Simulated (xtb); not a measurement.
xtb was given this input for SeH in a quartet state, at a fixed geometry. This is an excited state; the ground state is a doublet.
```
$ xtb mol.xyz --gfn 1 --chrg 0 --uhf 3 --json

# file mol.xyz
2

Se    -0.00000000    -0.00000000    -0.03928507
H      0.00000000     0.00000000     1.33569224
```

Problem. Predict the total energy from GFN1-xTB in xtb.

Solution. -3.5656 Eh

Problem. Predict the dipole moment from GFN1-xTB.

Solution. 0.62 D

Problem. Give the Mulliken partial charges in atom order at the level GFN1-xTB.

Solution. Se1 0.09, H2 -0.09
